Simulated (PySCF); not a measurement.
Isomers of C3H12O2Si3, one conformer each; single-point electronic energies without zero-point terms and without any empirical dispersion term.

All values: PBE0/pcSseg-1 (PySCF, non-relativistic), each on one gas-phase PBE0-D3(BJ)/def2-SVP geometry that isn't relaxed in the solvent. The solvent is an IEF-PCM continuum (Bondi radii, 1.10 Å for H, scaled by 1.2). Specific hydrogen bonds and non-electrostatic terms are outside this model.

| isomer | relative energy, gas (kJ/mol) | dipole (D) |
| --- | --- | --- |
| `C[SiH2]O[Si@@H]1CC[SiH2]O1` | 0.0 | 1.86 |
| `C=CC[SiH](O[SiH3])O[SiH3]` | 144.0 | 0.73 |
| `C=C(C)[SiH](O[SiH3])O[SiH3]` | 144.5 | 0.69 |
| `[SiH3]O[SiH](O[SiH3])C1CC1` | 155.2 | 1.00 |

Problem. How do the relative energies look in cyclohexane (ε = 2.017)?

Solution. 
```tsv
isomer	relative energy, solvent (kJ/mol)	E(solvent) − E(gas) (kJ/mol)	dipole in solvent (D)
`C[SiH2]O[Si@@H]1CC[SiH2]O1`	0.0	-4.8	2.09
`C=CC[SiH](O[SiH3])O[SiH3]`	145.1	-3.7	0.79
`C=C(C)[SiH](O[SiH3])O[SiH3]`	146.5	-2.9	0.76
`[SiH3]O[SiH](O[SiH3])C1CC1`	157.0	-3.0	1.11
```

The order is unchanged. Conformers: `[CH3:1][SiH2:2][O:3][Si@@H:4]1[CH2:5][CH2:6][SiH2:7][O:8]1` with C1–Si2–O3–Si4 -19°, Si2–O3–Si4–C5 101°, O3–Si4–C5–C6 -88°, Si4–C5–C6–Si7 -34°, C5–C6–Si7–O8 27°, C6–Si7–O8–Si4 -8°; `[CH2:1]=[CH:2][CH2:3][SiH:4]([O:5][SiH3:6])[O:7][SiH3:8]` with C1–C2–C3–Si4 -104°, C2–C3–Si4–O5 -59°, C3–Si4–O5–Si6 101°, C3–Si4–O7–Si8 -56°; `[CH2:1]=[C:2]([CH3:3])[SiH:4]([O:5][SiH3:6])[O:7][SiH3:8]` with C1–C2–Si4–O5 -9°, C2–Si4–O5–Si6 -93°, C2–Si4–O7–Si8 130°; `[SiH3:1][O:2][SiH:3]([O:4][SiH3:5])[CH:6]1[CH2:7][CH2:8]1` with Si1–O2–Si3–O4 11°, O2–Si3–O4–Si5 -34°, O2–Si3–C6–C7 83°. `C[SiH2]O[Si@@H]1CC[SiH2]O1` gains most from the continuum, and it has the largest gas-phase dipole. The gains span 1.9 kJ/mol, the gas-phase energies 155.2 kJ/mol.

Cost: 8 timed runs behind this (PBE0/pcSseg-1 NMR shielding; inputs of 20 atoms) took 43 s to 1.8 min of wall time each (median 81 s), on one thread of Arm Neoverse N1 or Intel Xeon Platinum 8488C. The hosts were shared, so the times are rough.
